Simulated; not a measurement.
Reactions of C2H7NZn, SMILES `NC[CH2][ZnH]`.

Gas-phase electronic energies from the program, PBE0-D4/def2-TZVP geometries. CBS: MP2 limit from def2 TZ/QZ plus the TZ coupled-cluster correction, frozen cores. This one scheme is used for every species, atoms too. Functionals use def2-TZVPP. Open shells (•) are unrestricted, without spin–orbit coupling. Spin–orbit coupling would lower the free atoms: a little for C. def2 core potentials past Kr. For In outer-core shells are correlated without core-valence functions, so the limit isn't a true one: a few kJ/mol of doubt a bond, and 10 to 20 or more in all where bonds break to atoms. Scalar relativity is left out up to krypton. Each species was taken in one conformer, which may not be the lowest. Close contacts that the SMILES don't draw, and that count in the energies: Zn···N 2.48 Å in `NC[CH2][ZnH]`.

```tsv
reaction	r2SCAN-D4 (kJ/mol)	CCSD(T)/CBS(def2) (kJ/mol)
`NC[CH2][ZnH]` + `F[CH2][AlH2]` → `[F][ZnH]` + `NCC[CH2][AlH2]`	-164	-168
`NC[CH2][ZnH]` → `[CH2]` (triplet) + `N[CH2][ZnH]`	447	468
`NC[CH2][ZnH]` + `F[SiH2]CS` → `S[CH2][ZnH]` + `NCC[SiH2]F`	12	10
`NC[CH2][ZnH]` → 2 C• + 7 H• + N• + Zn (atom)	3642	3628
`NC[CH2][ZnH]` + `NC[SiH3]` → `N[CH]([SiH3])[ZnH]` + `CCN`	15	17
`NC[CH2][ZnH]` + `OCF` → `FC[O][ZnH]` + `CCN`	-79	-78
`NC[CH2][ZnH]` + `C[CH2][InH][OH]` → `[OH][InH][ZnH]` + `CCCCN`	-65	-68
`NC[CH2][ZnH]` + CH₄ → `CC[CH2][ZnH]` + NH₃	-3	-9
`NC[CH2][ZnH]` + `BN` → `BNCCN` + `[ZnH2]`	50	51
`NC[CH2][ZnH]` → `C[CH2][Zn][NH2]`	-72	-78
```

Largest T1 diagnostic: 0.018, for `[F][ZnH]`.

Wall-clock times of runs on species here (3 to 16 atoms): PBE0-D4/def2-TZVPP single point (24 runs), 0.25 to 4.4 s each; r2SCAN-D4/def2-TZVPP single point (24 runs), 0.6 to 7 s each; CCSD(T)/def2-TZVPP single point (14 runs), 0.55 s to 18 min each; PBE0-D4/def2-TZVP vibrational analysis (18 runs), 1.7 s to 2.9 min each. They ran on 2 to 4 threads of various AMD EPYC, Arm Neoverse and Intel Xeon processors (where recorded). Some hosts were shared, and the program was a development build.
